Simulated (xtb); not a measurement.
Here is a job for xtb: a single point on the radical anion of hexafluoroethane, at a geometry that isn't relaxed for the anion (the gradient norm is 0.50 Eh/bohr). The extra electron's level lies at +2.2 eV, so the small basis holds an electron that may not be bound here.
```
$ xtb mol.xyz --gfn 2 --chrg -1 --uhf 1 --alpb dmf --json

# file mol.xyz
8

F      1.39660000    -0.29340000    -1.02660000
C      0.76480000    -0.07020000     0.11950000
F      1.25550000     1.03900000     0.65930000
F      1.01660000    -1.08260000     0.94070000
C     -0.76480000     0.07020000    -0.11950000
F     -1.01670000     1.08270000    -0.94060000
F     -1.25550000    -1.03900000    -0.65940000
F     -1.39660000     0.29330000     1.02660000
```

Problem. Give the total energy at the level GFN2-xTB with ALPB(dmf) run with xtb.

Solution. -32.6528 Eh

Problem. Predict the partial charges in atom order from GFN2-xTB with ALPB(dmf).

Solution. F1 -0.27, C2 0.32, F3 -0.27, F4 -0.27, C5 0.32, F6 -0.27, F7 -0.27, F8 -0.27
